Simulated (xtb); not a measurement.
xtb input (GFN1-xTB):

```bash
xtb mol.xyz --gfn 1 --sp --chrg 1 --uhf 0
```
mol.xyz:
```
6

Br     0.42877912     0.09205850     0.55726937
H     -0.38460798     1.11982315     1.13864595
O     -1.38649416    -0.34871627    -1.87152684
H     -1.80168252    -1.23196210    -1.90147051
H     -0.97347071    -0.11130908    -2.72384759
H     -0.75555457    -0.20886916    -1.04554114
```

Output:

```
           -------------------------------------------------
          |                Calculation Setup                |
           -------------------------------------------------

molecular fragmentation (1/2 indicates fragments):
112222
# atoms in fragment 1/2:     2     4
 fragment masses (1/2) :       80.91       19.02
CMA distance (Bohr)    :   5.769
constraining FC (au)   :  0.0500

           -------------------------------------------------
          |                 G F N 1 - x T B                 |
           -------------------------------------------------

        Reference                      10.1021/acs.jctc.7b00118
      * Hamiltonian:
        H0-scaling (s, p, d)           1.850000    2.250000    2.000000
        zeta-weighting                 0.000000
      * Dispersion:
        s8                             2.400000
        a1                             0.630000
        a2                             5.000000
        s9                             0.000000
      * Repulsion:
        kExp                           1.500000
        rExp                           1.000000
      * Coulomb:
        alpha                          2.000000
        third order                    atomic
        anisotropic                    false
      * Halogen bond correction:
        rad-scale                      1.300000
        damping                        0.440000

          ...................................................
          :                      SETUP                      :
          :.................................................:
          :  # basis functions                  22          :
          :  # atomic orbitals                  21          :
          :  # shells                           13          :
          :  # electrons                        16          :
          :  # halogen bonds                     1          :
          :  max. iterations                   250          :
          :  Hamiltonian                  GFN1-xTB          :
          :  restarted?                      false          :
          :  GBSA solvation                  false          :
          :  PC potential                    false          :
          :  electronic temp.          300.0000000     K    :
          :  accuracy                    1.0000000          :
          :  -> integral cutoff          0.2500000E+02      :
          :  -> integral neglect         0.1000000E-07      :
          :  -> SCF convergence          0.1000000E-05 Eh   :
          :  -> wf. convergence          0.2000000E-04 e    :
          :  Broyden damping             0.4000000          :
          :  net charge                          1          :
          :  unpaired electrons                  0          :
          ...................................................

 iter      E             dE          RMSdq      gap      omega  full diag
   1    -10.2083894 -0.102084E+02  0.413E+00    6.10       0.0  T
   2    -10.2754148 -0.670254E-01  0.186E+00    6.53       1.0  T
   3    -10.2779953 -0.258053E-02  0.951E-01    5.89       1.0  T
   4    -10.2782630 -0.267734E-03  0.133E-01    5.35       1.0  T
   5    -10.2782866 -0.236019E-04  0.575E-02    5.32       1.0  T
   6    -10.2783131 -0.264720E-04  0.100E-02    5.42       4.1  T
   7    -10.2783134 -0.273686E-06  0.397E-03    5.43      10.3  T
   8    -10.2783134 -0.572901E-07  0.126E-03    5.43      32.4  T
   9    -10.2783134 -0.105313E-07  0.194E-04    5.43     210.7  T
  10    -10.2783134 -0.195334E-09  0.779E-05    5.43     524.4  T

   *** convergence criteria satisfied after 10 iterations ***

         #    Occupation            Energy/Eh            Energy/eV
      -------------------------------------------------------------
         1        2.0000           -1.1120001             -30.2591
         2        2.0000           -0.9511552             -25.8822
         3        2.0000           -0.9498348             -25.8463
         4        2.0000           -0.9320527             -25.3624
         5        2.0000           -0.8742573             -23.7898
         6        2.0000           -0.7360599             -20.0292
         7        2.0000           -0.6682300             -18.1835
         8        2.0000           -0.6591448             -17.9362 (HOMO)
         9                         -0.4597339             -12.5100 (LUMO)
        10                         -0.4185015             -11.3880
        11                         -0.3455819              -9.4038
        12                         -0.3390203              -9.2252
        13                         -0.3127732              -8.5110
       ...                                ...                  ...
        21                          0.4618237              12.5669
      -------------------------------------------------------------
                  HL-Gap            0.1994109 Eh            5.4262 eV
             Fermi-level           -0.5594394 Eh          -15.2231 eV

 SCC (total)                   0 d,  0 h,  0 min,  0.009 sec
 SCC setup                      ...        0 min,  0.000 sec (  3.014%)
 Dispersion                     ...        0 min,  0.000 sec (  0.982%)
 classical contributions        ...        0 min,  0.000 sec (  0.642%)
 integral evaluation            ...        0 min,  0.002 sec ( 17.852%)
 iterations                     ...        0 min,  0.004 sec ( 38.469%)
 molecular gradient             ...        0 min,  0.003 sec ( 34.032%)
 printout                       ...        0 min,  0.000 sec (  4.651%)

         :::::::::::::::::::::::::::::::::::::::::::::::::::::
         ::                     SUMMARY                     ::
         :::::::::::::::::::::::::::::::::::::::::::::::::::::
         :: total energy             -10.227404892601 Eh    ::
         :: gradient norm              0.023101971300 Eh/a0 ::
         :: HOMO-LUMO gap              5.426246758853 eV    ::
         ::.................................................::
         :: SCC energy               -10.278313434530 Eh    ::
         :: -> electrostatic           0.146745059769 Eh    ::
         :: repulsion energy           0.051971756325 Eh    ::
         :: dispersion energy         -0.001017362044 Eh    ::
         :: halogen bond corr.        -0.000045852352 Eh    ::
         :: add. restraining           0.000000000000 Eh    ::
         :: total charge               1.000000000000 e     ::
         :::::::::::::::::::::::::::::::::::::::::::::::::::::

           -------------------------------------------------
          |                Property Printout                |
           -------------------------------------------------

    * Orbital Energies and Occupations

         #    Occupation            Energy/Eh            Energy/eV
      -------------------------------------------------------------
         1        2.0000           -1.1120001             -30.2591
         2        2.0000           -0.9511552             -25.8822
         3        2.0000           -0.9498348             -25.8463
         4        2.0000           -0.9320527             -25.3624
         5        2.0000           -0.8742573             -23.7898
         6        2.0000           -0.7360599             -20.0292
         7        2.0000           -0.6682300             -18.1835
         8        2.0000           -0.6591448             -17.9362 (HOMO)
         9                         -0.4597339             -12.5100 (LUMO)
        10                         -0.4185015             -11.3880
        11                         -0.3455819              -9.4038
        12                         -0.3390203              -9.2252
        13                         -0.3127732              -8.5110
        14                         -0.3123657              -8.4999
Note: The following floating-point exceptions are signalling: IEEE_DENORMAL
normal termination of xtb
        15                         -0.3094077              -8.4194
        16                         -0.2942314              -8.0064
        17                         -0.2786954              -7.5837
        18                          0.0259650               0.7065
        19                          0.0656743               1.7871
       ...                                ...                  ...
        21                          0.4618237              12.5669
      -------------------------------------------------------------
                  HL-Gap            0.1994109 Eh            5.4262 eV
             Fermi-level           -0.5594394 Eh          -15.2231 eV

  Mulliken/CM5 charges         n(s)   n(p)   n(d)
     1Br   -0.03272 -0.08340   1.927  5.119 -0.014
     2H     0.22693  0.26964   0.773  0.000  0.000
     3O    -0.49877 -0.95633   1.696  4.802  0.000
     4H     0.46657  0.62723   0.533  0.000  0.000
     5H     0.46657  0.62723   0.533  0.000  0.000
     6H     0.37142  0.51563   0.629  0.000  0.000

Wiberg/Mayer (AO) data.
largest (>0.10) Wiberg bond orders for each atom

 ---------------------------------------------------------------------------
     #   Z sym  total        # sym  WBO       # sym  WBO       # sym  WBO
 ---------------------------------------------------------------------------
     1  35 Br   1.272 --     2 H    0.954     6 H    0.268
     2   1 H    0.954 --     1 Br   0.954
     3   8 O    2.232 --     4 H    0.774     5 H    0.774     6 H    0.647
     4   1 H    0.786 --     3 O    0.774
     5   1 H    0.786 --     3 O    0.774
     6   1 H    0.921 --     3 O    0.647     1 Br   0.268
 ---------------------------------------------------------------------------

Topologies differ in total number of bonds
Writing topology from bond orders to xtbtopo.mol

 dipole moment from electron density (au)
     X       Y       Z
  -1.9003  -0.5878  -2.7149  total (Debye):    8.555

           -------------------------------------------------
          | TOTAL ENERGY              -10.227404892601 Eh   |
          | GRADIENT NORM               0.023101971300 Eh/α |
          | HOMO-LUMO GAP               5.426246758853 eV   |
           -------------------------------------------------

------------------------------------------------------------------------
------------------------------------------------------------------------
 total:
 SCF:
```

It need not be the lowest isomer of its formula.
